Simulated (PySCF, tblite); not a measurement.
Species: C3H12SSi3.
SMILES: `CS[C@@H]1C[Si@H]([SiH3])[SiH2]1`

Jobs on this species (19 atoms, 88 electrons) with PySCF (density fitting) and tblite. Hardware of each: an Arm Neoverse N1 with one thread, shared host. Times come from a shared host and carry two figures at best.

```tsv
level and settings	work	basis functions	SCF cycles	wall time
GFN2-xTB	Hessian by finite differences	–	–	?
PBE0/pcSseg-1	shieldings, ring-centre shieldings, charges and field gradients	207	14	73 s
GFN2-xTB	L-BFGS relaxation	–	–	–
```

Question: Fill in the missing figures.

Answer: 

Species: C3H8B2ClN.
SMILES: `C=CCB(Cl)BN`

Jobs on this species (15 atoms, 60 electrons) with PySCF (density fitting) and tblite. Hardware of each: one thread, Arm Neoverse V1 (aarch64), no GPU, on a shared host. Times come from a shared host and carry two figures at best.

```
level and settings                                                               work  basis functions  SCF cycles  wall time
          GFN2-xTB                                                  L-BFGS relaxation                –           –          –
    PBE0/def2-SVPD  8 singlets by full TDDFT, 3 Tamm–Dancoff triplets, polarisability              211           ?          ?
     PBE0/pcSseg-1                            shieldings, charges and field gradients              166          14       23 s
```

Q: Fill in the missing figures.

A: 
- PBE0/def2-SVPD; 8 singlets by full TDDFT, 3 Tamm–Dancoff triplets, polarisability: 39 s, 14 SCF cycles

Species: C₄H₁₄GeN₂Si.
SMILES: `C=[CH][Ge@@H]([SiH2]N)[N](C)C`

Jobs on this species (22 atoms, 98 electrons) with PySCF (density fitting) and tblite. Hardware of each: one thread, Arm Neoverse N1 (aarch64) (shared host). Times come from a shared host and carry two figures at best.

```csv
level and settings,work,basis functions,SCF cycles,wall time
GFN2-xTB,Hessian by finite differences,–,–,?
GFN2-xTB,L-BFGS relaxation,–,–,–
PBE0/pcSseg-1,"shieldings, charges and field gradients",237,12,1.9 min
```

Problem. Fill in the missing figures.

Solution. 
